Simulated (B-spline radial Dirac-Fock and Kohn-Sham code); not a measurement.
# The L2-M23M23 Auger spectrum of Rf³⁺

System: Rf³⁺, [Rn] 5f14 7s1 (predicted ground configuration).

Input file task.json (cfg lists n, l and occupation; rrms is the nuclear radius in fm):

```json
{"items": [{
  "Z": 104,
  "q": 3,
  "cfg": [[1, 0, 2], [2, 0, 2], [2, 1, 6], [3, 0, 2], [3, 1, 6], [3, 2, 10], [4, 0, 2], [4, 1, 6], [4, 2, 10], [4, 3, 14], [5, 0, 2], [5, 1, 6], [5, 2, 10], [5, 3, 14], [6, 0, 2], [6, 1, 6], [7, 0, 1]],
  "A": 267,
  "rrms": 5.9532,
  "do": ["binding", "quiet", "double"]
}]}
```

Launch: `python xray_run.py task.json out`

The computed values come from a radial finite-basis atomic code: Dirac-Fock ΔSCF + Breit + QED. The two-hole levels come from diagonalising the Coulomb interaction among the jj configurations; intensities are independent-particle Coulomb rates. Kinetic energies are from the vacuum level. Correlation and solid-state effects are left out. Open outer shells are spectators and are not coupled to the holes.

```
kinetic energy (eV)  J  leading jj holes (weight)  leading LS term (weight)  intensity (%)
            14342.8  0                M2M2 (1.00)                ³P0 (0.66)           31.7
            16063.1  2                M2M3 (1.00)                ¹D2 (0.67)           46.1
            16077.0  1                M2M3 (1.00)                ³P1 (1.00)           21.4
            17751.4  0                M3M3 (1.00)                ¹S0 (0.66)            0.4
            17780.0  2                M3M3 (1.00)                ³P2 (0.67)            0.4
```

The strongest line, by its leading LS label ¹D2, lies at 16063.1 eV. The mean weight of the leading component is 1.00 in jj and 0.73 in LS coupling, so jj labels describe these levels better.
